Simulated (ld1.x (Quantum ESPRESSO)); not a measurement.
berkelium: ultrasoft pseudisation with PW91, scalar-relativistic reference atom.

```json
{
  "Element": "Bk (Z = 97)",
  "Generator": "ld1.x (Quantum ESPRESSO) 7.5",
  "Type": "ultrasoft",
  "Functional": "PW91",
  "Relativity": "scalar-relativistic",
  "Frozen core": "[Rn] 5f8",
  "Valence charge": "3",
  "Reference configuration": "6d1 7s1 7p0 (charge +1)",
  "Partial waves": "7s (bound): rcut 2.70, rcutus 3.00 bohr; 7s channel at 1.3 Ry: rcut 2.70, rcutus 3.00 bohr; 7p (bound, empty): rcut 3.45, rcutus 3.75 bohr; 7p channel at 0.6 Ry: rcut 3.45, rcutus 3.75 bohr; 6d (bound): rcut 3.10, rcutus 3.45 bohr; 6d channel at 0.1 Ry: rcut 3.10, rcutus 3.45 bohr",
  "Local potential": "all-electron potential smoothed inside 2.55 bohr (lloc = -1)",
  "Core correction": "a·sin(br)/r model core inside 2.65 bohr",
  "Augmentation charge": "PSQ, inside the norm-conserving radii"
}
```

All-electron outer shells of the reference configuration (PW91, scalar-relativistic, ld1.x):

| shell | level (eV) | outermost node (bohr) | outermost maximum (bohr) |
| --- | --- | --- | --- |
| 5f | -14.11 | 0.39 | 0.89 |
| 7s | -10.08 | 1.57 | 3.04 |
| 6d | -7.84 | 0.96 | 2.14 |
| 7p | -5.55 | 2.00 | 4.21 |

Calculated quality:

```json
{
 "Ghost test": "ghost state, extra bound levels that the all-electron valence spectrum of the same l lacks: s at -30.3 eV (d not tested); a true bound ghost makes a file unfit for plane-wave use (spherical-Bessel basis up to 400 Ry, 20 bohr box)",
 "Configuration tests": "test run stopped at test 1 of 7 (negative rho)",
 "Lowest eigenvalue of the overlap operator": "-1.64 (d channel); it is negative, so in a basis up to 400 Ry S is not positive definite and the file is unfit for use",
 "Density cutoff estimated by the generator": "46 Ry"
}
```

Note: ghost state, extra bound levels that the all-electron valence spectrum of the same l lacks: s at -30.3 eV (d not tested). A true bound ghost makes a file unfit for plane-wave use. Its overlap operator is not positive definite in a basis up to 400 Ry (lowest eigenvalue d -1.64), so the file is unfit for use: the generalised eigenproblem breaks down once the basis is large enough, and its test numbers describe a broken file.

Generation and tests took about 1.1 s on one core of a shared server CPU.
